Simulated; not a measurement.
```yaml
crystal:
  periodic: [false, false, false]
  atoms:
    - {symbol: C, position_ang: [-0.811922, 0.185486, 1.180832]}
    - {symbol: C, position_ang: [-0.044054, -0.024994, 0.098807]}
    - {symbol: Ga, position_ang: [0.981579, -1.690753, 0.024307]}
    - {symbol: Ga, position_ang: [-0.070436, 1.377953, -1.246068]}
    - {symbol: F, position_ang: [-1.133265, 2.717946, -0.788647]}
    - {symbol: H, position_ang: [-0.873868, -0.535445, 1.998575]}
    - {symbol: H, position_ang: [-1.417651, 1.083139, 1.309527]}
    - {symbol: H, position_ang: [1.905824, -2.021407, -1.200673]}
    - {symbol: H, position_ang: [0.833528, -2.671064, 1.244424]}
    - {symbol: H, position_ang: [0.630286, 1.579149, -2.621083]}
basis:
  gaussian: {orbitals: def2-SVP}
total_charge: 1
magnetization: {spin_polarized: true, initial_magnetization: 1}
hamiltonian: {xc: {name: HF}}
correlation: {method: mp2, frozen_orbitals: {C: 9}}
scf: {lower_state_search: full}
```

```sh
$ dft run in.yaml --threads 2 --pin off --events-out ev --progress --plain --max-ram 32768MiB --backend cpu
```

Question: How does the program answer? (Best estimate.)

Answer: The calculation gave: The input was rejected before any iteration.
```
Functional definition: HF
Error: "frozen_orbitals" has no count for Ga
```
